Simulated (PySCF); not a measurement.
Several orderings of computed values.

Species are written as SMILES; each is one conformer at its optimised geometry, gas phase, non-relativistic unless stated; the electronic structure was computed with PySCF and density fitting.

Dipoles, sizes and rotational constants follow the conformer. The torsions of the flexible species, by atom-mapped SMILES:
- `[CH3:1][CH2:2][CH2:3][C@H:4]([CH3:5])[CH2:6][CH3:7]`: C1–C2–C3–C4 -176°, C2–C3–C4–C5 -67°, C3–C4–C6–C7 -168°
- `[CH3:1][C:2]([CH3:3])([CH3:4])[O:5][C:6]([CH3:7])([CH3:8])[CH3:9]`: C1–C2–O5–C6 -47°, C2–O5–C6–C7 -47°
- `[CH2:1]=[CH:2][C:3](=[CH2:4])[c:5]1[cH:6][cH:7][cH:8][cH:9][cH:10]1`: C1–C2–C3–C4 180°, C2–C3–C5–C6 90°
- `[CH:1]#[C:2][C:3](=[O:4])[O:5][CH3:6]`: C2–C3–O5–C6 180°
- `[CH2:1]=[CH:2][c:3]1[cH:4][cH:5][cH:6][p-:7]1`: C1–C2–C3–C4 180°
- `[CH:1]#[C:2][c:3]1[cH:4][cH:5][c:6]([CH2:7][CH3:8])[cH:9][cH:10]1`: C5–C6–C7–C8 -89°
- `[PH-:1][c:2]1[cH:3][cH:4][cH:5][cH:6][cH:7]1`: H–P1–C2–C3 180°
- `[CH3:1][CH2:2][C@@H:3]([CH3:4])[O:5][C@@H:6]([CH3:7])[CH2:8][CH3:9]`: C1–C2–C3–C4 172°, C2–C3–O5–C6 152°, C3–O5–C6–C7 151°, O5–C6–C8–C9 172°
- `[CH3:1][S:2][c:3]1[cH:4][c:5]([CH:6]2[CH2:7][CH2:8]2)[n:9][n:10][n:11]1`: C1–S2–C3–C4 -178°, C4–C5–C6–C7 -146°

The conformers of `O=C1OCC[C@H](C(F)(F)F)O1`, `COC1=CP(CSC)CC1` and `CCCCCCCCO` aren't listed.

Task: Rank by HOMO–LUMO gap, lowest first (PBE0/pcSseg-1 at GFN2-xTB geometries).
A. `O=C1OCC[C@H](C(F)(F)F)O1`
B. `CC(C)(C)OC(C)(C)C`
C. `C#CC(=O)OC`
D. `CCC[C@H](C)CC`
E. `C=CC(=C)C1=CC=CC=C1`

Result: E (5.97 eV), C (7.01 eV), B (8.38 eV), A (9.08 eV), D (10.00 eV).

Task: By how much do the two ends of that ranking differ?

Result: By 4.03 eV, between `CCC[C@H](C)CC` and `C=CC(=C)c1ccccc1`.

Task: Rank by smallest rotational constant, highest first (GFN2-xTB).
A. `C=CC(=C)C1=CC=CC=C1`
B. `C(c1ccccc1)#CCC`
C. `C#Cc1ccc(CC)cc1`
D. `[PH-]c1ccccc1`
E. `N#C[C@@H]1C=COC1`
F. `C=Cc1ccc[p-]1`
G. `CC[C@@H](C)O[C@@H](C)CC`
H. `C(C[C@H](C)CC)C`

Result: E (1.804 GHz), F (1.350 GHz), D (1.243 GHz), H (1.001 GHz), A (0.907 GHz), G (0.781 GHz), C (0.639 GHz), B (0.509 GHz).

Task: Rank by dipole moment, highest first (PBE0/pcSseg-1 at GFN2-xTB geometries).
A. `CC[C@@H](C)CCC`
B. `N#C[C@@H]1C=COC1`
C. `CCC#Cc1ccccc1`
D. `C#Cc1ccc(CC)cc1`

Result: B (3.45 D), D (1.27 D), C (0.52 D), A (0.06 D).

Task: Give the two extremes of that set in atomic units.

Result: `CCC[C@H](C)CC`: 0.03 au; `N#C[C@@H]1C=COC1`: 1.36 au.

Task: Rank by HOMO energy, highest first (PBE0/pcSseg-1 at GFN2-xTB geometries).
A. `C=CC(=C)C1=CC=CC=C1`
B. `COC1=CP(CSC)CC1`
C. `CCCCCCCCO`
D. `CC(C)(C)OC(C)(C)C`
E. `C1OC(O[C@@H](C(F)(F)F)C1)=O`
F. `C#Cc1ccc(CC)cc1`
G. `CSc1cc(C2CC2)nnn1`
H. `C(C)C#Cc1ccccc1`

Result: B (-5.91 eV), H (-6.54 eV), F (-6.68 eV), A (-6.78 eV), G (-6.89 eV), D (-7.10 eV), C (-7.60 eV), E (-8.69 eV).

Cost: 14 timed runs behind this (PBE0/pcSseg-1 NMR shielding; inputs of 10 to 27 atoms) needed 7.7 s to 1.7 min of wall time each (median 46 s), on one thread of various Arm Neoverse and Intel Xeon processors (where recorded). Some hosts were shared with other jobs.
